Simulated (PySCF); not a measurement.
Geometry:
| atom | x (Å) | y (Å) | z (Å) |
| --- | --- | --- | --- |
| Ru1 | 0.003 | -0.003 | 0.002 |
| C2 | -0.019 | -0.017 | 2.019 |
| O3 | -0.032 | -0.023 | 3.137 |
| C4 | 0.023 | 0.008 | -2.015 |
| O5 | 0.030 | 0.015 | -3.133 |
| C6 | 2.021 | 0.000 | 0.022 |
| O7 | 3.139 | 0.001 | 0.033 |
| C8 | -2.013 | -0.007 | -0.018 |
| O9 | -3.132 | -0.009 | -0.027 |
| C10 | 0.000 | 2.013 | 0.011 |
| O11 | -0.002 | 3.131 | 0.017 |
| C12 | 0.006 | -2.022 | -0.009 |
| O13 | 0.006 | -3.140 | -0.016 |

Total charge +2.

Geometry: PBE0-D3(BJ)/def2-SVP; GIAO absolute shieldings from PySCF 2.14.0 with density-fitted response routines, gas phase, scalar relativity only through the core potential, averaged over equivalent atoms.

At B3LYP/pcSseg-1 (def2-TZVP on Ru) (244 basis functions, 110 s wall time on 1 thread of an AMD EPYC, shared host):
| atoms | σ (ppm) |
| --- | --- |
| C2/C4/C6/C8/C10/C12 | -8.6 |
| O3/O5/O7/O9/O11/O13 | -136.7 |

**Question.** Estimate the result of repeating the calculation with PBE0/pcSseg-1 (def2-TZVP on Ru).

**Answer.** 
```json
{"atoms": "C2/C4/C6/C8/C10/C12", "σ at PBE0/pcSseg-1 (def2-TZVP on Ru)": "-4.7", "change": "+3.9"}
{"atoms": "O3/O5/O7/O9/O11/O13", "σ at PBE0/pcSseg-1 (def2-TZVP on Ru)": "-135.9", "change": "+0.8"}
```

The largest change is at C2/C4/C6/C8/C10/C12 (carbon bonded to O, Ru). Cost: 244 basis functions, 2.9 min wall time on 1 thread of an AMD EPYC, shared host.

Ru is described by an effective core potential, so it has no shielding of its own here; spin–orbit effects on the atoms bonded to it, which can be large, are absent, and the values of these neighbours are rough.
